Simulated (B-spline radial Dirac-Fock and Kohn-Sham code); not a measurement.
# The Tb-like isoelectronic sequence (65 electrons), Z = 76 to 91

These are calculated numbers from a radial atomic solver; the model is Dirac-Fock (average of configuration) total-energy differences with a finite nucleus, the Breit interaction including its frequency dependence, and self-energy and vacuum-polarisation corrections. Binding energies in eV, tabulated ground configurations ([Kr] 4d10 4f14 5s2 5p3 throughout). Correlation energy is missing from these numbers.

```
  ion    2p1/2      3s   3p1/2   4f7/2  outermost level  NIST ionisation energy
Os¹¹⁺  12600.4  3267.9  3007.2   253.9       233.0 (5p)                235 ± 12
Ir¹²⁺        ?       ?       ?       ?                ?                       ?
Pt¹³⁺  13547.1  3572.9  3300.0   331.3       290.7 (5p)                293 ± 15
Au¹⁴⁺  14039.0  3732.7  3453.5   372.9       321.5 (5p)                324 ± 16
Hg¹⁵⁺  14543.7  3897.5  3612.0   416.3       353.6 (5p)                357 ± 17
Tl¹⁶⁺  15061.4  4067.3  3775.3   461.6       387.0 (5p)                392 ± 20
Pb¹⁷⁺  15592.2  4242.0  3943.6   508.7       421.6 (5p)                427 ± 21
Bi¹⁸⁺  16136.6  4421.9  4116.9   557.7       457.5 (5p)                464 ± 23
Po¹⁹⁺  16694.7  4606.9  4295.3   608.4       494.7 (5p)                502 ± 25
At²⁰⁺  17266.9  4797.3  4478.9   660.9       533.2 (5p)                540 ± 30
Rn²¹⁺  17853.4  4992.8  4667.7   715.1       573.0 (5p)                580 ± 30
Fr²²⁺  18454.7  5193.8  4861.8   771.2       614.0 (5p)                620 ± 30
Ra²³⁺  19071.1  5400.3  5061.3   829.0       656.3 (5p)                660 ± 30
Ac²⁴⁺  19702.9  5612.5  5266.4   888.5       699.9 (5p)                710 ± 40
Th²⁵⁺  20350.5  5830.2  5477.0   949.8       744.8 (5p)                750 ± 40
Pa²⁶⁺  21014.5  6053.9  5693.4  1012.8       791.0 (5p)                790 ± 40
```

Problem. Fill in the row of Ir¹²⁺.

Solution. 2p1/2 13067.6, 3s 3418.0, 3p1/2 3151.2, 4f7/2 291.7, outermost 261.2 (5p), NIST 264 ± 14 eV.

NIST's values are for the lowest levels; a dash marks a value that is missing or belongs to another shell. Their kind here: theoretical. Where a p, d or f shell is open in either ion the computed value averages over both j values and all terms, while the table refers to the lowest levels; that difference holds spin-orbit splitting (largest in heavy or highly charged ions), term energies where several electrons share open shells, and correlation, and it can reach 10 % or more.
